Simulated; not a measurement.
A geometry relaxed with PBE0-D3(BJ)/def2-TZVP run with an electronic-structure code, charge 0, multiplicity 1:

```xyz
9

Si    -1.6476    -0.1045    -0.7679
C     -0.0189    -0.5959    -0.7557
Si     1.2800     0.2778     0.2085
H     -2.7119    -0.7897    -1.5359
H     -2.1177     1.0653     0.0037
H      0.2624    -1.4653    -1.3455
H      2.3647     0.8017    -0.6686
H      0.6644     1.4260     0.9299
H      1.9246    -0.6155     1.2120
```

**Question.** Write the SMILES and the bond lengths and angles.

**Answer.** `[SiH2]=C[SiH3]`
Bonds (Å): Si1–C2 1.701, Si1–H4 1.481, Si1–H5 1.478, C2–Si3 1.839, C2–H6 1.088, Si3–H7 1.490, Si3–H8 1.489, Si3–H9 1.490. Angles (°): C2–Si1–H4 123.9, C2–Si1–H5 122.0, H4–Si1–H5 114.1, Si1–C2–Si3 122.9, Si1–C2–H6 118.3, Si3–C2–H6 118.8, C2–Si3–H7 111.9, C2–Si3–H8 109.2, C2–Si3–H9 112.0, H7–Si3–H8 108.4, H7–Si3–H9 107.0, H8–Si3–H9 108.3.
